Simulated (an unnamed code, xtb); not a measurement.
One start relaxed at several levels (xtb for GFN2-xTB, else the unnamed code in def2-TZVP; the unnamed code runs restricted): GeF(CH3)3, start shape: tetrahedral.

```xyz
14

Ge     0.1537     0.3259     0.3430
F      0.6829     1.4477     1.5238
C     -0.1360     1.2271    -1.3002
H      0.0897     2.2866    -1.1788
H      0.5127     0.8035    -2.0668
H     -1.1771     1.1101    -1.6007
C     -1.4648    -0.4792     0.9164
H     -2.0659    -0.7467     0.0474
H     -1.2405    -1.3767     1.4927
H     -2.0195     0.2227     1.5391
C      1.4759    -1.0127     0.1053
H      1.4390    -1.3826    -0.9194
H      2.4610    -0.5902     0.3033
H      1.2887    -1.8355     0.7951
```
Charge 0, spin multiplicity 1.

The start has about Cs symmetry, which a relaxation tends to keep; saddle points are then followed down their imaginary modes, and whether a run stops on one can hang on numerical noise. Bonds are judged by distance (1.2 times the sum of covalent radii, 1.32 for bridging hydrogen, 1.5 where pieces are held stiffly; atoms across a flat four-ring of two O, N, S or halogen bridges, and doubly bridged s-block atoms, are not joined).

```tsv
level	first stationary point	lowering from it (kcal/mol)	final structure	point group	C–Ge bonds (Å)	F–Ge bonds (Å)	C–H bonds (Å)	lowest mode (cm⁻¹)	rough cost (core-s, shared machine)
GFN2-xTB	first-order saddle, 80i cm⁻¹	0.4	same bonds, four-coordinate with largest angles of 115° and 115°	C3v	1.987	1.785	1.085 to 1.086	68	-
PBE	first-order saddle, 101i cm⁻¹	0.6	same bonds, tetrahedral	C3v	1.961	1.784	1.098 to 1.099	94	1000
PBE0	___	___	same bonds, tetrahedral	C3v	___	___	___	97	2000
```

Estimate the withheld PBE0 entries.


- PBE0, first stationary point: first-order saddle, 107i cm⁻¹
- PBE0, lowering from it (kcal/mol): 0.7
- PBE0, C–Ge bonds (Å): 1.944
- PBE0, F–Ge bonds (Å): 1.759
- PBE0, C–H bonds (Å): 1.091 to 1.092
